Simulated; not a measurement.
Reactions of C2H3NO3 (`N#COC(O)O`).

Computed with an electronic-structure code on PBE0-D4/def2-TZVP structures; ΔE is electronic, products minus reactants. CCSD(T)/CBS adds triple-zeta CCSD(T) − MP2 to the extrapolated MP2 energy (def2 sets, frozen cores). This one scheme is used for every species. For Ge outer-core shells are correlated without core-valence functions, which leaves a few kJ/mol of doubt a bond. Scalar relativity is left out up to krypton. Each species was taken in one conformer, which may not be the lowest.

| reaction | CCSD/CBS(def2) (kcal/mol) | MP2/CBS(def2) (kcal/mol) | CCSD(T)/CBS(def2) (kcal/mol) |
| --- | --- | --- | --- |
| `N#COC(O)O` + `C[SiH](N)N` → `C[SiH](N)NC#N` + `OC(O)O` | -14.9 | -14.5 | -14.1 |
| `N#COC(O)O` + ethanol → `N#CCCO` + `OC(O)O` | -20.0 | -19.6 | -19.1 |
| `N#COC(O)O` + CH₃NH₂ → `CNC(O)O` + `N#CO` | -1.8 | -1.5 | -1.3 |
| `N#COC(O)O` + `[OH][GeH3]` → `OC(O)[O][GeH3]` + `N#CO` | -2.0 | -1.0 | -1.5 |

Largest T1 diagnostic: 0.014, for `N#CO`.

Wall times of runs on species here: PBE0-D4/def2-TZVP vibrational analysis (8 runs), 11 s to 1.8 min each. They ran on 2 to 4 threads of various AMD EPYC, Arm Neoverse and Intel Xeon processors (where recorded). Some shared hosts; development build.
